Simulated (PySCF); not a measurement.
2,3,3,3-tetrafluoropropene, C₃H₂F₄.
Cartesian coordinates in Å at the PBE0-D3(BJ)/def2-SVP level; atoms count from 1:
```xyz
9
C3H2F4 angstrom
C      1.165    0.056   -0.839
C      0.278    0.474    0.051
F      0.344    1.656    0.649
C     -0.924   -0.306    0.518
F     -2.048    0.356    0.247
F     -0.879   -0.499    1.835
F     -0.985   -1.494   -0.078
H      2.006    0.693   -1.119
H      1.055   -0.927   -1.295
```

Theory: TDDFT wB97X-D/def2-SVPD, vertical, gas phase, core orbitals frozen in the response (PySCF 2.14.0, density-fitted response routines).

Transition dipole moments from the ground state, in atomic units and in the frame of the coordinates above (overall signs are arbitrary), for the states with f of 0.002 or more among the lowest 10:

```json
{"state": "S1", "E (eV)": "7.559", "μx": "-1.016", "μy": "0.301", "μz": "0.923"}
{"state": "S2", "E (eV)": "8.303", "μx": "0.286", "μy": "-0.209", "μz": "0.380"}
{"state": "S4", "E (eV)": "8.775", "μx": "0.091", "μy": "-0.065", "μz": "0.116"}
{"state": "S7", "E (eV)": "9.976", "μx": "-0.063", "μy": "0.046", "μz": "-0.081"}
{"state": "S8", "E (eV)": "10.635", "μx": "-0.021", "μy": "0.104", "μz": "0.073"}
{"state": "S9", "E (eV)": "10.683", "μx": "0.175", "μy": "0.173", "μz": "-0.035"}
{"state": "S10", "E (eV)": "10.813", "μx": "0.224", "μy": "-0.165", "μz": "0.298"}
```

Work out the oscillator strengths.

f = (2/3) ΔE |μ|² with ΔE in hartree (27.2114 eV).

| state | \|μ\|² (au) | \|μ\| (D) | f |
| --- | --- | --- | --- |
| S1 | 1.975 | 3.57 | 0.366 |
| S2 | 0.270 | 1.32 | 0.055 |
| S4 | 0.026 | 0.41 | 0.006 |
| S7 | 0.013 | 0.29 | 0.003 |
| S8 | 0.017 | 0.33 | 0.004 |
| S9 | 0.062 | 0.63 | 0.016 |
| S10 | 0.166 | 1.04 | 0.044 |

Label these states by symmetry in Cs.

From a totally symmetric ground state, an allowed state transforms like the component of the dipole operator along its μ. Polarised normal to the mirror plane, so A″: S2, S4, S7 and S10. Polarised in the mirror plane, so A′: S1, S8 and S9.

Which bond between heavy atoms lies closest to the direction of the S1 transition dipole?

C1–C2, at 7° from it; next C2–C4 at 48°.

What angle do the transition dipoles of S1 and S2 make?

|cos θ| = |μa·μb| / (|μa| |μb|) = 0.00, so θ ≈ 90° (taken between 0 and 90°, since the signs are arbitrary).

What peak molar absorption coefficient would the strongest computed level give as a lone Gaussian band 0.4 eV wide at half height?

ε(max) = 2.175×10⁸ f / FWHM, with the width in cm⁻¹. S1: 2.175×10⁸ × 0.3658 / 3226 ≈ 25000 L mol⁻¹ cm⁻¹.

All these states lie below the vertical ionisation energy of 11.10 eV (ΔSCF).

The TDDFT wB97X-D/def2-SVPD run behind this (9 atoms in its input) needed 43 s of wall time on one thread (processor not recorded).
